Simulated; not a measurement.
A set of 12 reactions (redistribution), with CCSD(T)/CBS values in kJ/mol:

```tsv
reaction	ΔE
`[CH3][In]([CH3])[OH]` + `N[SiH2][SiH](F)Br` → `[CH3][In]([OH])[Br]` + `C[SiH](F)[SiH2]N`	-62.6
`CO[Si](C)(N)Cl` + `[CH3][AlH][CH2]F` → `CO[SiH](N)Cl` + `[CH3][Al]([CH3])[CH2]F`	9.2
`[F][Zn][CH2]BCl` + `BCCl` → `[F][Zn][CH2]Cl` + `BCBCl`	27.6
`F[CH](F)[GeH3]` + `BN([SiH3])C=C` → `F[CH](F)[GeH2][SiH3]` + `BNC=C`	12.1
`O[SiH2]I` + `C=C(F)[SiH2]N` → `C=C(F)[SiH2]O` + `N[SiH2]I`	-1.9
`[NH2][Mo](=[S])(=[S])[Cl]` + `C[CH2][GaH][NH2]` → `[NH2][Mo]([NH2])(=[S])=[S]` + `C[CH2][GaH][Cl]`	-4.9
`BC(F)[SiH2][SiH3]` + `F[SiH2][GeH3]` → `[SiH3][SiH2][GeH3]` + `BC(F)[SiH2]F`	-19.9
`N[SiH](Cl)O[SiH3]` + `C#[C][GeH3]` → `N[SiH2]O[SiH3]` + `C#[C][GeH2][Cl]`	46.7
`OC(F)B([SiH3])Cl` + `CBO` → `OB([SiH3])Cl` + `CBC(O)F`	5.6
`O[Si](O)(F)[SeH]` + `CN(C)[SiH]` → `O[SiH](F)[SeH]` + `CN(C)[Si]O`	-13.9
`[F][GeH2][Cl]` + `F[CH2][SnH2][Br]` → `[F][GeH]([Cl])[Br]` + `F[CH2][SnH3]`	34.3
`O[SiH2]SBF` + `C=C(N)[SiH2][SiH3]` → `C=C(N)BF` + `O[SiH2]S[SiH2][SiH3]`	-21.6
```

Gas-phase electronic energies from the program, PBE0-D4/def2-TZVP geometries. CBS: MP2 limit from def2 TZ/QZ plus the TZ coupled-cluster correction, frozen cores. Functionals use def2-TZVPP. B3LYP here is the variant with VWN-RPA as its local correlation; programs differ in this. Elements past krypton have def2 core potentials. For Br, Ga, Ge, I, In, Mo, Se, Sn outer-core shells are correlated without core-valence functions, which leaves a few kJ/mol of doubt a bond. Scalar relativity is left out up to krypton. Each species was taken in one conformer, which may not be the lowest.

Problem. Give the mean, mean absolute and largest difference (level minus CCSD(T)/CBS, kJ/mol) for: r2SCAN-D4, PBE0-D4, B3LYP-D4, ωB97M-V, B2PLYP, PBE, PBE0, MP2/def2-TZVPP, SCS-MP2/def2-TZVPP, CCSD/def2-TZVPP, CCSD(T)/def2-TZVPP, SCS-MP2/def2-QZVPP, HF/CBS(def2), MP2/CBS(def2). (Estimate.)

Solution. Computed: 
| level | mean | mean absolute | largest |
| --- | --- | --- | --- |
| r2SCAN-D4 | -2.8 | 3.6 | -10.4 |
| PBE0-D4 | -3.2 | 4.0 | -14.3 |
| B3LYP-D4 | -2.7 | 3.1 | -10.2 |
| ωB97M-V | -1.9 | 2.7 | -12.3 |
| B2PLYP | -2.4 | 2.8 | -6.4 |
| PBE | -4.5 | 6.1 | -23.1 |
| PBE0 | -4.2 | 4.8 | -17.4 |
| MP2/def2-TZVPP | 1.4 | 4.3 | 16.9 |
| SCS-MP2/def2-TZVPP | 0.4 | 3.6 | 10.5 |
| CCSD/def2-TZVPP | -1.7 | 3.1 | -8.8 |
| CCSD(T)/def2-TZVPP | -1.0 | 2.5 | -10.6 |
| SCS-MP2/def2-QZVPP | 1.0 | 2.9 | 12.6 |
| HF/CBS(def2) | -5.3 | 8.3 | -26.6 |
| MP2/CBS(def2) | 2.4 | 3.4 | 20.7 |

The largest T1 diagnostic in the set is 0.025, for `[NH2][Mo]([NH2])(=[S])=[S]` (customary mark 0.02).

CCSD(T)/CBS is a level of theory with its own doubt, and the functionals carry their triple-zeta basis error, so these figures describe this set and don't rank the functionals.

Wall times of runs on species here (5 to 14 atoms): PBE0-D4/def2-TZVPP single point (48 runs), 1.2 to 14 s each on 2 to 4 threads, plus one NVIDIA H100 GPU for 3 of the runs; B97M-V/def2-TZVPP single point (37 runs), 2.7 to 24 s each on 2 to 4 threads, plus one NVIDIA H100 GPU for 2 of the runs; MP2/def2-QZVPP single point (46 runs), 3.2 to 38 s each on 2 to 4 threads, plus one NVIDIA H100 GPU for 5 of the runs; PBE0-D4/def2-TZVP vibrational analysis (37 runs), 28 s to 3.7 min each on 2 to 4 threads, plus one NVIDIA H100 GPU for 3 of the runs. They ran on various AMD EPYC, Arm Neoverse and Intel Xeon processors (where recorded). Some hosts and some GPUs were shared, and the program was a development build.
